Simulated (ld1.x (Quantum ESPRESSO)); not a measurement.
## Rn: ultrasoft pseudisation with LDA (PZ), non-relativistic reference atom.

Rn, ultrasoft, made with ld1.x (Quantum ESPRESSO) 7.5 (LDA (PZ), non-relativistic). Core [Xe], reference 4f14 5d10 6s2 6p6. Waves: 6s (bound): rcut 1.60, rcutus 1.80 bohr; 6s channel at 2.6 Ry: rcut 1.60, rcutus 1.80 bohr; 6p (bound): rcut 1.90, rcutus 2.55 bohr; 6p channel at 4.65 Ry: rcut 1.90, rcutus 2.55 bohr; 5d (bound): rcut 1.30, rcutus 1.65 bohr; 5d channel at -0.85 Ry: rcut 1.30, rcutus 1.65 bohr; 4f (bound): rcut 0.65, rcutus 0.80 bohr; 4f channel at -17.55 Ry: rcut 0.65, rcutus 0.80 bohr. Local part: all-electron potential smoothed inside 1.30 bohr (lloc = -1). Core correction: a·sin(br)/r model core inside 0.40 bohr. Augmentation charge: built from norm-conserving waves at rcut, not smoothed further.

Results:

* Ghost test: ghost state, extra bound levels that the all-electron valence spectrum of the same l lacks: s at -286.4 eV (d not tested) (other channels not judged); a true bound ghost makes a file unfit for plane-wave use (spherical-Bessel basis up to 400 Ry, 20 bohr box)
* Largest excitation error: -806 meV (all-electron minus pseudo) for 4f14 5d9 6s2 6p6, out of 7 test configurations
* Lowest eigenvalue of the overlap operator: -1.61 (d channel); it is negative, so in a basis up to 400 Ry S is not positive definite and the file is unfit for use

A Bessel basis up to 400 Ry misses an occupied level by 0.19 Ry, so cutoffs were not judged. Note: ghost state, extra bound levels that the all-electron valence spectrum of the same l lacks: s at -286.4 eV (d not tested) (other channels not judged). Its overlap operator is not positive definite in a basis up to 400 Ry (lowest eigenvalue d -1.61), so the file is unfit for use: the generalised eigenproblem breaks down once the basis is large enough, and its test numbers describe a broken file.

Generation and tests took about 2.3 s on one core of a shared server CPU.
